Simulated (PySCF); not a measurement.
C3H5, charge +1, multiplicity 1. Atoms are numbered in the order given.

```xyz
8

C      0.0045     1.3744     0.0000
C     -0.0303     0.1069     0.0000
C     -0.0175    -1.2972     0.0000
H     -0.9247     1.9528     0.0000
H      0.9495     1.9241     0.0000
H      1.0767    -1.5175     0.0000
H     -0.4212    -1.7321    -0.9194
H     -0.4212    -1.7321     0.9194
```
Charge +1, spin multiplicity 1.

Geometry optimised at TPSSh-D3(BJ)/def2-TZVP. The multiplicity is an assumed one; other spin states were not compared. The isomer is the one that the SMILES or the coordinates give; other isomers of the formula were not compared.

All values below come from M06-2X/def2-TZVPD run with PySCF.

Mulliken values depend strongly on the basis, most of all with diffuse functions as here. Atomic charges (e):

```json
[
 {"atom": "C1", "meta-Löwdin": "-0.22", "Mulliken": "-0.46", "IAO": "-0.29"},
 {"atom": "C2", "meta-Löwdin": "0.39", "Mulliken": "0.66", "IAO": "0.40"},
 {"atom": "C3", "meta-Löwdin": "-0.34", "Mulliken": "-0.78", "IAO": "-0.45"},
 {"atom": "H4", "meta-Löwdin": "0.25", "Mulliken": "0.28", "IAO": "0.29"},
 {"atom": "H5", "meta-Löwdin": "0.25", "Mulliken": "0.27", "IAO": "0.28"},
 {"atom": "H6", "meta-Löwdin": "0.25", "Mulliken": "0.35", "IAO": "0.28"},
 {"atom": "H7", "meta-Löwdin": "0.21", "Mulliken": "0.34", "IAO": "0.25"},
 {"atom": "H8", "meta-Löwdin": "0.21", "Mulliken": "0.34", "IAO": "0.25"}
]
```
